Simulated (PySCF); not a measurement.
Intended: C4H10Si (SMILES C=C[SiH2]CC), singlet, geometry from GFN2-xTB, HF/6-31G, IEF-PCM(water) (PySCF).

Here is a job for PySCF.
```python
from pyscf import gto, scf, solvent

mol = gto.Mole()
mol.atom = '''
    Si   -0.04863295   -0.03392680   -0.59641575
    C    -1.62563457   -0.64258953    0.23383653
    C    -2.80645148   -0.05218014    0.14474510
    C     1.32320277    0.08295584    0.72152377
    C     2.66104537    0.52891534    0.14371689
    H    -0.27374982    1.28137124   -1.20827468
    H     0.35458638   -0.99557403   -1.63431775
    H    -1.55560532   -1.54962252    0.82409816
    H    -3.69075999   -0.43417453    0.63331103
    H    -2.94347908    0.85099106   -0.42759435
    H     1.45371545   -0.88685872    1.20624791
    H     1.02593772    0.78035288    1.50763887
    H     2.57160265    1.50971786   -0.31796000
    H     3.42323562    0.58683366    0.91981709
    H     3.00240512   -0.17067095   -0.61607972
'''
mol.basis = '6-31g'
mol.verbose = 4
mol.build()

mf = scf.RHF(mol)
mf = mf.PCM()
mf.with_solvent.method = 'IEF-PCM'
mf.with_solvent.eps = 'water'
mf.kernel()
```

The log (banner, timings and long lists left out):

```
[INPUT] 14 H      3.423235620000   0.586833660000   0.919817090000 AA    6.468977781656   1.108954898076   1.738202384794 Bohr   0.0
[INPUT] 15 H      3.002405120000  -0.170670950000  -0.616079720000 AA    5.673723391792  -0.322521352919  -1.164221941699 Bohr   0.0

nuclear repulsion = 215.38689089625
number of shells = 47
number of NR pGTOs = 174
number of NR cGTOs = 69
basis = 6-31g
ecp = {}

******** <class 'pyscf.solvent._attach_solvent.PCMRHF'> ********
method = PCMRHF
initial guess = minao
damping factor = 0
level_shift factor = 0
DIIS = <class 'pyscf.scf.diis.CDIIS'>
diis_start_cycle = 1
diis_space = 8
diis_damp = 0
SCF conv_tol = 1e-09
SCF conv_tol_grad = None
SCF max_cycles = 50
direct_scf = True
direct_scf_tol = 1e-13
******** <class 'pyscf.solvent.pcm.PCM'> (In testing) ********

WARN: PCM is an experimental feature. It is still in testing.
Features and APIs may be changed in the future.

lebedev_order = 29 (302 grids per sphere)
eps = water
frozen = False
Set gradient conv threshold to 3.16228e-05
Initial guess from minao.
Traceback (most recent call last):
  File "input.py", line 29, in <module>
  File "<string>", line 2, in kernel
  File "site-packages/pyscf/scf/hf.py", line 2099, in scf
  File "site-packages/pyscf/scf/hf.py", line 132, in kernel
  File "site-packages/pyscf/solvent/_attach_solvent.py", line 88, in get_veff
  File "site-packages/pyscf/solvent/ddcosmo.py", line 764, in kernel
  File "site-packages/pyscf/solvent/pcm.py", line 470, in _get_vind
  File "site-packages/pyscf/solvent/pcm.py", line 433, in build
TypeError: unsupported operand type(s) for -: 'str' and 'float'
```

Q: Find the mistake and give the fix.

A: Eps was given the solvent's name. The program stops before any SCF cycle: `TypeError: unsupported operand type(s) for -: 'str' and 'float'`. Mend: 78.3553.
```diff
 mf.with_solvent.method = 'IEF-PCM'
-mf.with_solvent.eps = 'water'
+mf.with_solvent.eps = 78.3553
 mf.kernel()
```
The mended run converges to -446.08612 Eh.
